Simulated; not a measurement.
Calculated with an electronic-structure code (gas phase, PBE0-D4/def2-TZVP geometries, no zero-point term in ΔE). CCSD(T)/CBS is the MP2 limit (def2-TZVPP, def2-QZVPP) plus CCSD(T) − MP2 in def2-TZVPP, frozen cores. This one scheme is used for every species. DFT in def2-TZVPP. B3LYP here is the variant with VWN-RPA as its local correlation; programs differ in this. Scalar relativity is left out up to krypton. Each species was taken in one conformer, which may not be the lowest.

Consider the formal exchange of groups at a Zn–N bond: `[NH2][ZnH]` + `COC(N)[SiH3]` → `N[CH]([SiH3])[ZnH]` + `CON`.

```tsv
level	ΔE (kJ/mol)	difference from CCSD(T)/CBS
PBE0-D4	199.7	-11.7
B3LYP-D4	202.1	-9.3
ωB97M-V	206.2	-5.2
B2PLYP	209.5	-1.9
PBE0	199.0	-12.4
MP2/def2-TZVPP	219.0	7.6
CCSD/def2-TZVPP	211.0	-0.4
HF/def2-QZVPP	222.5	11.1
MP2/def2-QZVPP	221.3	9.9
CCSD/CBS(def2)	213.7	2.3
CCSD(T)/CBS	211.4	0
```

Largest T1 diagnostic among the species: 0.016.

From PBE to PBE0 (25 % exact exchange), in def2-TZVPP and without D4, ΔE moves by +8.4 kJ/mol.

Wall times of runs on species here: CCSD(T)/def2-TZVPP single point (2 runs), 3.1 s to 5.7 min each. They ran on 2 to 4 threads of AMD EPYC 7R13 or Arm Neoverse V1, plus one NVIDIA H100 GPU for one of the runs. Shared hosts and GPUs; development build.
